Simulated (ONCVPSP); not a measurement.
**How hard is this thorium ONCV potential?**

thorium, optimised norm-conserving Vanderbilt (ONCV), made with ONCVPSP 4.0.1 (PBE, scalar-relativistic). Core [Xe] 4f14 5d10, reference 6s2 6p6 6d2 7s0.5 (charge +1.5). Waves: 6s+7s: rc 2.20 bohr, ncon 4, nbas 8, qcut 5.3 1/bohr, 3 projectors, debl 3.1 Ha; 6p: rc 3.00 bohr, ncon 4, nbas 8, qcut 5.2 1/bohr, 2 projectors, debl 3.4 Ha; 6d: rc 3.50 bohr, ncon 4, nbas 9, qcut 3.5 1/bohr, 1 projector; f scattering state at 0.21 Ha: rc 3.45 bohr, ncon 3, nbas 6, qcut 3.6 1/bohr, 2 projectors, debl 2.6 Ha. Local part: polynomial inside 1.50 bohr (lpopt 3, dvloc0 1 Ha). Core correction: none.

In the p channel the program set the typed energies aside and used -1.200, 0.050 Ha. In the f channel the program set the typed energies aside and used -0.482, 2.118 Ha.

**Question.** For each optimised wave give the share of its norm inside rc, the residual kinetic energy above qcut (Ha) and the cutoffs (Ha) for errors of 10, 1, 0.1 and 0.01 mHa per electron.

**Answer.**

```csv
wave,norm inside rc,residual KE,10 mHa,1 mHa,0.1 mHa,0.01 mHa
6s,0.909,1.2e-05,8.4,10.6,12.6,15.1
7s,0.080,1.3e-05,7.5,10.3,12.5,14.9
s projector 3,0.103,3.4e-04,10.1,12.9,20.0,40.0
6p,0.952,1.8e-08,3.3,4.4,8.4,10.2
p projector 2,0.100,1.4e-07,2.9,4.4,8.9,10.9
6d,0.775,7.9e-06,3.2,4.4,5.2,6.0
f projector 1,0.976,4.9e-03,6.1,13.3,26.9,60.3
f projector 2,0.187,1.0e-01,18.0,32.3,70.3,not reached
```

The occupied waves need 11 Ha and 13 Ha for 1 and 0.1 mHa. The cutoffs count occupied waves only; projector 2 of the f channel, the hardest unoccupied one, needs 32 Ha at the loose tolerance. Note: no bound ghost flagged; GHOST(+) flagged for f at 56.9 eV, s at 88.7 eV.

Time and hardware: the ONCVPSP run behind this took 4.5 s of wall time on one thread (processor not recorded).
